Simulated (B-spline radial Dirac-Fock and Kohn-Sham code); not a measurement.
# Relativistic shifts of the levels of Rf³⁺

System: rutherfordium as Rf³⁺ in the configuration [Rn] 5f14 7s1 (predicted ground configuration).

Both columns are ΔSCF binding energies of the configuration average from a B-spline atomic structure program: non-relativistic Hartree-Fock with a point nucleus, and Dirac-Fock with a finite nucleus and the Coulomb interaction alone, averaged over the two j levels with weights 2j+1.

```
shell  Hartree-Fock (eV)  Dirac-Fock (eV)  shift (eV)  shift (%)
   1s           130299.5         157979.7   +27680.25     +21.24
   2s            23344.7          31183.9    +7839.22     +33.58
   2p            22651.8          25391.7    +2739.97     +12.10
   3s             6205.8           8265.2    +2059.40     +33.18
   3p             5858.8           6658.2     +799.42     +13.64
   3d             5216.8           5187.6      -29.25      -0.56
   4s             1723.0           2314.8     +591.79     +34.35
   4p             1554.5           1778.5     +224.04     +14.41
   4d             1240.7           1230.4      -10.27      -0.83
   4f              800.3            737.7      -62.65      -7.83
   5s              425.4            584.5     +159.02     +37.38
   5p              353.6            407.3      +53.78     +15.21
   5d              224.6            216.8       -7.79      -3.47
   5f              65.90            51.72      -14.18     -21.51
   6p              63.43            70.26       +6.82     +10.76
   7s              26.01            30.61       +4.60     +17.70
```

Relativity binds 1s, 2s, 2p, 3s, 3p, 4s, 4p, 5s, 5p, 6p, 7s more strongly, among those listed most of all 5s in relative terms, and 3d, 4d, 4f, 5d, 5f more weakly, because the contracted s and p shells screen the nucleus better.

Values without a named source are computed, but for edge energies of neutral atoms, which are taken from tables.
